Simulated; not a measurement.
Question: A nucleus of charge 98.9 with 98 electrons, configuration [Rn] 5f11 7s1. Calculated with a radial shooting solver on a logarithmic mesh with Libxc functionals: scalar-relativistic Kohn-Sham, PBE, spin-unpolarised, spherical densities, point nucleus. Some entries of the table are withheld. Estimate them.

orbital  occ.  eigenvalue (hartree)  <1/r> (bohr^-1)
1s          2             -5109.037            141.7
2s          2             -982.8571            33.38
2p          6             -792.0343            26.52
3s          2             -253.8707            12.19
3p          6             -201.8474            10.29
3d         10             -162.0911            9.462
4s          2             -67.44745            5.337
4p          6             -50.53113            4.586
4d         10             -35.38828            4.137
4f         14             -19.96622            3.799
5s          2             -15.55372            2.462
5p          6             -10.15934            2.091
5d         10                   (1)              (2)
6s          2                   (3)              (4)
6p          6              -1.10635              (5)
5f         11                   (6)            1.166
7s          1              -0.32074           0.3466

Answer: 
(1) 5d eigenvalue (hartree): -5.00994
(2) 5d <1/r> (bohr^-1): 1.753
(3) 6s eigenvalue (hartree): -2.33398
(4) 6s <1/r> (bohr^-1): 1.037
(5) 6p <1/r> (bohr^-1): 0.7891
(6) 5f eigenvalue (hartree): -0.36553

Cost: the run behind this took 0.18 s of wall time on one thread (processor not recorded).
